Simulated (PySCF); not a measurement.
The aim was a calculation of C$_{5}$H$_{11}$BrSi (SMILES C=C[Si](C)(Br)CC), singlet, at a GFN2-xTB geometry with PySCF with CASSCF(4,6)/STO-3G.

Input for PySCF:
```python
from pyscf import gto, scf, mcscf
import numpy

mol = gto.M(
    atom='''
C    -0.95929616   -0.39358774    2.85315441
C    -0.37834142   -0.80597413    1.73760306
Si    0.04739136    0.30554653    0.27728250
C    -0.91367246    1.94034075    0.26920251
Br   -0.59091780   -0.83598180   -1.56430019
C     1.92912852    0.54914664    0.11365530
C     2.53449624    1.27279644    1.31106282
H    -1.18047435   -1.06237036    3.67049421
H    -1.24526770    0.63539576    3.00058788
H    -0.12046002   -1.85499955    1.64642108
H    -0.71159141    2.51077710   -0.63386375
H    -1.98491104    1.76318154    0.31278560
H    -0.64368187    2.55957811    1.11913834
H     2.41388591   -0.42301568    0.00065968
H     2.15267465    1.10947216   -0.79676713
H     3.61228635    1.37161322    1.19647519
H     2.33900875    0.72507188    2.23109641
H     2.11328615    2.27067592    1.41345597
''',
    basis='sto-3g',
    verbose=4,
)

mf = scf.RHF(mol)
mf.kernel()
mc = mcscf.CASSCF(mf, 6, 5)
mc.fix_spin_(ss=0.0)
mc.kernel()
occ = numpy.linalg.eigvalsh(mc.fcisolver.make_rdm1(mc.ci, mc.ncas, mc.nelecas))[::-1]
ss = mc.fcisolver.spin_square(mc.ci, mc.ncas, mc.nelecas)[0]
print('natural occupations', occ.round(4), ' <S^2>', round(ss, 4))
```

What the program printed (banner, timings and long lists left out):

```
******** <class 'pyscf.scf.hf.RHF'> ********
method = RHF
initial guess = minao
damping factor = 0
level_shift factor = 0
DIIS = <class 'pyscf.scf.diis.CDIIS'>
diis_start_cycle = 1
diis_space = 8
diis_damp = 0
SCF conv_tol = 1e-09
SCF conv_tol_grad = None
SCF max_cycles = 50
direct_scf = True
direct_scf_tol = 1e-13
Set gradient conv threshold to 3.16228e-05
Initial guess from minao.
init E= -3020.71171884221
  HOMO = -0.325761147176573  LUMO = 0.0273921729600953  gap/eV = 9.60979
cycle= 1 E= -3023.68560984196  delta_E= -2.97  |g|= 0.36  |ddm|= 4.89
  HOMO = -0.208773863008588  LUMO = 0.269893435464853  gap/eV = 13.02520
cycle= 2 E= -3023.76470608282  delta_E= -0.0791  |g|= 0.102  |ddm|= 0.92
  HOMO = -0.278746677812636  LUMO = 0.286531119975626  gap/eV = 15.38199
cycle= 3 E= -3023.7694640369  delta_E= -0.00476  |g|= 0.0394  |ddm|= 0.23
  HOMO = -0.288265551112784  LUMO = 0.287940721466745  gap/eV = 15.67937
cycle= 4 E= -3023.77008199407  delta_E= -0.000618  |g|= 0.00896  |ddm|= 0.0693
  HOMO = -0.289283132561285  LUMO = 0.286111246370785  gap/eV = 15.65728
cycle= 5 E= -3023.77011466125  delta_E= -3.27e-05  |g|= 0.00186  |ddm|= 0.0163
  HOMO = -0.289578228683524  LUMO = 0.286263351655228  gap/eV = 15.66945
cycle= 6 E= -3023.77011727425  delta_E= -2.61e-06  |g|= 0.000633  |ddm|= 0.00508
  HOMO = -0.289728599369982  LUMO = 0.286315004682571  gap/eV = 15.67494
cycle= 7 E= -3023.77011752297  delta_E= -2.49e-07  |g|= 0.000164  |ddm|= 0.00155
  HOMO = -0.289733447220131  LUMO = 0.28629379114385  gap/eV = 15.67450
cycle= 8 E= -3023.77011754079  delta_E= -1.78e-08  |g|= 3.11e-05  |ddm|= 0.00044
  HOMO = -0.289726769400154  LUMO = 0.286295790607438  gap/eV = 15.67437
cycle= 9 E= -3023.7701175415  delta_E= -7.06e-10  |g|= 5.4e-06  |ddm|= 9.21e-05
  HOMO = -0.289725441955238  LUMO = 0.286297059019165  gap/eV = 15.67437
Extra cycle  E= -3023.77011754154  delta_E= -4.37e-11  |g|= 2.15e-06  |ddm|= 1.03e-05
converged SCF energy = -3023.77011754154
Traceback (most recent call last):
  File "input.py", line 33, in <module>
  File "site-packages/pyscf/mcscf/mc1step.py", line 870, in kernel
  File "site-packages/pyscf/mcscf/casci.py", line 875, in check_sanity
  File "site-packages/pyscf/mcscf/casci.py", line 825, in ncore
AssertionError
```

Task: Find the mistake and give the fix.

Result: The active electrons leave an odd number for the core. The run stops with an error: `AssertionError`. Mend: 4 active electrons.
```diff
 mf.kernel()
-mc = mcscf.CASSCF(mf, 6, 5)
+mc = mcscf.CASSCF(mf, 6, 4)
 mc.fix_spin_(ss=0.0)
```
The mended run converges to -3023.83168 Eh.
